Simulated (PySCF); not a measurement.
**A parent and its derivatives**

Method used: PySCF 2.14.0, density-fitted response routines, TDDFT PBE0/def2-SVPD, vertical, gas phase, core orbitals frozen in the response. Geometries: GFN2-xTB; one conformer of each isolated species. Triplets are in the Tamm–Dancoff approximation.

Parent: `CC[SiH2]S[SiH3]`, with lowest singlet excitation energy 5.77 eV, HOMO energy -7.15 eV, LUMO energy -0.09 eV, mean static polarisability 101.6 au, HOMO–LUMO gap 7.06 eV, lowest triplet energy 5.45 eV. Its spectrum: 215 nm (f 0.014); 204 nm (f 0.000); 195 nm (f 0.000); 183 nm (f 0.001); 175 nm (f 0.029).

Task: Order the derivatives by their lowest singlet excitation, lowest first, with the shift from the parent.
A. H on Si replaced by CH2F: `CC[Si@@H](CF)S[SiH3]`
B. H on Si replaced by PH2: `CC[Si@@H](P)S[SiH3]`
C. H on Si replaced by OH: `CC[Si@@H](O)S[SiH3]`
D. H on Si replaced by F: `CC[Si@@H](F)S[SiH3]`

Result: B (shift -0.17 eV), C (shift -0.03 eV), A (shift +0.06 eV), D (shift +0.25 eV).

```csv
change,SMILES,Δ S1 (eV),Δ HOMO (eV),Δ LUMO (eV),Δ α (au),Δ gap (eV),Δ T1 (eV)
H on Si replaced by CH2F,CC[Si@@H](CF)S[SiH3],+0.06,-0.02,+0.04,+10.6,+0.07,+0.03
H on Si replaced by PH2,CC[Si@@H](P)S[SiH3],-0.17,+0.09,-0.13,+24.5,-0.22,-0.16
H on Si replaced by F,CC[Si@@H](F)S[SiH3],+0.25,-0.32,-0.03,-2.9,+0.29,+0.21
H on Si replaced by OH,CC[Si@@H](O)S[SiH3],-0.03,-0.02,-0.06,+0.7,-0.04,+0.01
```

S1 falls most with H on Si replaced by PH2 (-0.17 eV), and it rises most with H on Si replaced by F (+0.25 eV). S1 is simply the lowest singlet of each species and needn't be the same kind of state throughout. Over these 4 changes the shifts of S1 and of the HOMO–LUMO gap correlate with r = 1.00.

Lowest levels of each derivative:
- `CC[Si@@H](CF)S[SiH3]`: 5.84 eV (f 0.014); 6.11 eV (f 0.006); 6.50 eV (f 0.011)
- `CC[Si@@H](P)S[SiH3]`: 5.60 eV (f 0.008); 5.93 eV (f 0.018); 6.12 eV (f 0.005)
- `CC[Si@@H](F)S[SiH3]`: 6.02 eV (f 0.014); 6.31 eV (f 0.010); 6.70 eV (f 0.012)
- `CC[Si@@H](O)S[SiH3]`: 5.74 eV (f 0.008); 6.05 eV (f 0.013); 6.49 eV (f 0.003)

Cost: 5 timed runs behind this (TDDFT PBE0/def2-SVPD; inputs of 15 to 18 atoms) took 60 s to 3.1 min of wall time each (median 86 s), on one thread of Intel Xeon at 2.5 GHz. The hosts were shared with other jobs.
